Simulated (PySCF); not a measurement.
Input and output

[Lr(CO)]3+ (singlet). PySCF 2.14.0, RKS BLYP, Lr Stuttgart RSC 1997 with ECP60, C def2-SVP, O def2-SVP; non-relativistic Hamiltonian with scalar-relativistic core potentials where named; density fitting; no spin-orbit coupling. Purpose: level BLYP.

```python
mol = gto.M(atom='''
Lr     0.00000    -0.00000    -0.37230
C      0.00000    -0.00000     2.10479
O      0.00000    -0.00000     3.21499''',
    basis={'Lr': 'Stuttgart RSC 1997', 'C': 'def2-SVP', 'O': 'def2-SVP'},
    ecp={'Lr': 'Stuttgart RSC 1997'},
    charge=3, spin=0)
mf = dft.RKS(mol, xc='BLYP')
mf.grids.atom_grid = (75, 302)  # f atoms: unpruned, at least (60, 302)
mf = mf.density_fit()  # fitting sets: Lr AutoAux, C def2-universal-JKFIT, O def2-universal-JKFIT
mf.conv_tol = 1e-08; mf.max_cycle = 55
mf.kernel(dm0)  # dm0: converged density of the relaxed state
mf.nuc_grad_method().kernel()
```

Run from Python with OMP_NUM_THREADS=2; the lines above give its settings. Where DIIS fails, smearing, a level shift and second-order steps follow.
It took 7.5 s on 2 threads of Arm Neoverse V1 (shared host), from an already converged density.

(1) Where do the frontier levels lie, over both spins?

(2) What are the Mulliken charges and spins?

(3) What forces act on the atoms (eV/Å)?

The geometry was relaxed with PBE0 (Lr Stuttgart RSC 1997 with ECP60, C def2-SVP, O def2-SVP).

## Answers

(1) HOMO -27.85 eV, LUMO -23.21 eV. 

(2) 
| atom | charge (e) | spin (e) |
| --- | --- | --- |
| Lr1 | 2.572 | 0.000 |
| C2 | 0.031 | 0.000 |
| O3 | 0.397 | 0.000 |

(3) 
```
Lr   0.00  0.00 -0.14
C    0.00  0.00 -2.16
O    0.00  0.00  2.30
```
Forces carry noise of the integration grid, about 0.01 to 0.03 eV/Å.
